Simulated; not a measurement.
Program: an electronic-structure code.

Input:

```yaml
crystal:
  periodic: [false, false, false]
  atoms:
    - { symbol: Ta, position_ang: [-0.09929, 0.065654, 0.194477] }
    - { symbol: F, position_ang: [1.766628, 0.415518, 0.460725] }
    - { symbol: Cl, position_ang: [-0.41322, 0.379898, 2.505451] }
    - { symbol: Cl, position_ang: [0.341912, -0.129316, -2.1088] }
    - { symbol: "N", position_ang: [-1.029114, 1.749158, -0.143511] }
    - { symbol: H, position_ang: [-1.446276, 2.329311, 0.591317] }
    - { symbol: H, position_ang: [-1.172653, 2.144528, -1.078178] }
    - { symbol: Cl, position_ang: [-1.734562, -1.610337, 0.113515] }
    - { symbol: Cl, position_ang: [1.497273, -2.528691, 0.738539] }
    - { symbol: H, position_ang: [2.535804, -1.743522, 0.814467] }
basis:
  gaussian: { orbitals: def2-SVP }
hamiltonian:
  xc: pbe
neb:
  order_check: false
  images: 5
  f_tol: 0.2
  max_iterations: 8
  final_atoms:
    - { symbol: Ta, position_ang: [-0.29809416, -0.40750441, 0.21304742] }
    - { symbol: F, position_ang: [1.91279116, 0.4555521, 0.47721673] }
    - { symbol: Cl, position_ang: [-0.46651449, 0.07334858, 2.50438219] }
    - { symbol: Cl, position_ang: [0.27608268, -0.43039018, -2.06281766] }
    - { symbol: "N", position_ang: [-0.78499456, 1.48914238, -0.07523297] }
    - { symbol: H, position_ang: [-0.96294044, 2.15597965, 0.68445889] }
    - { symbol: H, position_ang: [-0.69349317, 1.97280393, -0.9758855] }
    - { symbol: Cl, position_ang: [-2.27203829, -1.56170722, 0.01951296] }
    - { symbol: Cl, position_ang: [1.28669121, -2.22780083, 0.67153783] }
  initial_path: idpp
```

Command:

```bash
$ dft run input.yaml --threads 4 --pin off --max-ram 5120MiB --backend cpu --events-out ev --progress --plain --runs-dir out
```

What happens when this is run?

The program refused the input.

```
Error: invalid value for `neb.final_atoms`: lists 9 atoms but crystal.atoms has 10 — the final endpoint must contain the same atoms in the same order
```

The PBE/def2-SVP path search behind this (10 atoms in its input) lasted 0.03 s of wall time on 4 threads of Arm Neoverse V1. The host was shared, so the time is rough. The program was a development build.
